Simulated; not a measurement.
The same group exchange along the group B, Al, Ga, In.

Calculated with an electronic-structure code (gas phase, PBE0-D4/def2-TZVP geometries, no zero-point term in ΔE). CBS: MP2 limit from def2 TZ/QZ plus the TZ coupled-cluster correction, frozen cores. This one scheme is used for every species. DFT in def2-TZVPP. Elements past krypton have def2 core potentials. For Ga, In, Se outer-core shells are correlated without core-valence functions, which leaves a few kJ/mol of doubt a bond. Scalar relativity is left out up to krypton. Each species was taken in one conformer, which may not be the lowest.

```tsv
reaction	ωB97X-V (kcal/mol)	PBE-D4 (kcal/mol)
`C[Se]B(F)F` + `CC=O` → `C[Se]C(C)=O` + `FBF`	13.2	10.5
`C[Se][Al]([F])[F]` + `CC=O` → `C[Se]C(C)=O` + `[F][AlH][F]`	25.3	22.1
`C[Se][Ga]([F])[F]` + `CC=O` → `C[Se]C(C)=O` + `[F][GaH][F]`	21.9	18.9
`C[Se][In]([F])[F]` + `CC=O` → `C[Se]C(C)=O` + `[F][InH][F]`	22.2	19.5
```

**Question.** Give the CCSD(T)/CBS values in the same order. (Estimate.)

**Answer.** The calculation gave: 12.6, 26.0, 22.8, 24.1 kcal/mol.

Largest T1 diagnostic: 0.017, for `[F][InH][F]`.

Wall times of runs on species here (4 to 11 atoms): PBE-D4/def2-TZVPP single point (10 runs), 0.65 to 3 s each; CCSD(T)/def2-TZVPP single point (10 runs), 3.2 s to 5 min each. They ran on 2 to 4 threads of Arm Neoverse V1 or Arm Neoverse V2 (where recorded). Some hosts were shared, and the program was a development build.
